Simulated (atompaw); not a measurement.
# PBE PAW (atompaw) dataset for O, non-relativistic all-electron reference.

atompaw 4.2.0.5 input, output lines left out:

```
O 8
GGA-PBE loggrid 1500 logderivrange -4 5 226
2 2 0 0 0 0
2 1 4
0 0 0
c
v
v
1
2.25 1.70 1.70 1.35
y
0.2
n
y
2.3
n
bloechl sinc
bessel
```

All-electron outer shells of the reference configuration (PBE, non-relativistic, ld1.x):

```json
{"shell": "2s", "level (eV)": "-23.91", "outermost node (bohr)": "0.28", "outermost maximum (bohr)": "0.87"}
{"shell": "2p", "level (eV)": "-9.04", "outermost node (bohr)": "–", "outermost maximum (bohr)": "0.82"}
```

(1) Estimate the cutoffs (Ry, on a coarse ladder) from which the occupation-weighted sum of valence levels, in a spherical-Bessel basis at the reference potential, stays within 10 and 1 mRy of its value at 400 Ry.

(2) Does the potential have ghost states?

(3) Is the overlap operator S = 1 + Σ q|β⟩⟨β| positive definite (Bessel basis up to 400 Ry)?

(4) Which valence shell sets the plane-wave cutoff?

Results:

(1) 21 Ry and 30 Ry.

(2) No extra level below or beside the all-electron valence levels (s, p, d, f tested).

(3) Yes: its lowest eigenvalue is 0.69 (s channel).

(4) 2p: its level needs 25 Ry to come within 1 mRy, against 18 Ry for 2s.

Cost: the atompaw run behind this took 0.47 s of wall time on one thread (processor not recorded).
